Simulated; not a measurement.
Calculated with an electronic-structure code (gas phase, PBE0-D4/def2-TZVP geometries, no zero-point term in ΔE). CBS: MP2 limit from def2 TZ/QZ plus the TZ coupled-cluster correction, frozen cores. This one scheme is used for every species. def2 core potentials past Kr. For Sn outer-core shells are correlated without core-valence functions, which leaves a few kJ/mol of doubt a bond.

Consider the hydrogenolysis of a C–Sn bond: `C#C[CH](Cl)[SnH3]` + H₂ → `C#CCCl` + `[SnH4]`.

```tsv
level	ΔE (kcal/mol)
HF/def2-TZVPP	-17.5
MP2/def2-TZVPP	-6.1
```

Problem. What does CCSD(T)/CBS give? (Best estimate.)

Solution. The calculation gave: -7.4 kcal/mol. The listed levels differ from it by -10.1, 1.3 kcal/mol.

Largest T1 diagnostic among the species: 0.013.

From PBE to PBE0 (25 % exact exchange), in def2-TZVPP and without D4, ΔE moves by −1.5 kcal/mol. The D4 term adds +3.5 kcal/mol with B3LYP and +1.9 kcal/mol with PBE0; it sums over pairs of atoms, weighted by their polarisabilities, and B3LYP, whose exchange is more repulsive, gets the larger term.

B3LYP here is the variant with VWN-RPA as its local correlation; programs differ in this.

CCSD(T)/CBS has its own doubt, a few kJ/mol and more with outer-core shells, so smaller differences from it don't rank the levels.

Wall-clock times of runs on species here (2 to 10 atoms): PBE0-D4/def2-TZVPP single point (4 runs), 0.05 to 2.9 s each on 2 to 4 threads; PBE0-D4/def2-TZVP vibrational analysis (3 runs), 0.15 to 43 s each on 2 threads. They ran on various AMD EPYC, Arm Neoverse and Intel Xeon processors (where recorded). Some hosts were shared with other jobs. The program was a development build.
